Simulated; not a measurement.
All-electron atom: Bk+ in [Rn] 5f10 (not the ground configuration). Method: scalar-relativistic Kohn-Sham, PBE, spin-polarised, spherical densities, point nucleus; open shells are filled with parallel spins first (spin-orbit coupling, left out, can overturn this in heavy ions); computed with a radial shooting solver on a logarithmic mesh with Libxc functionals.

X-ray form factor f0, the Fourier transform of the density (f0(0) = 96):

sin(theta)/lambda (1/angstrom)  f0 (electrons)
0.05                                    94.877
0.1                                     91.817
0.15                                    87.505
0.2                                     82.632
0.25                                    77.715
0.3                                     73.060
0.4                                     64.962
0.5                                     58.383
0.6                                     52.925
0.8                                     44.293
1                                       37.804
1.25                                    31.577
1.5                                     26.557
2                                       19.188

The calculation behind this took 0.51 s on one thread (processor not recorded).
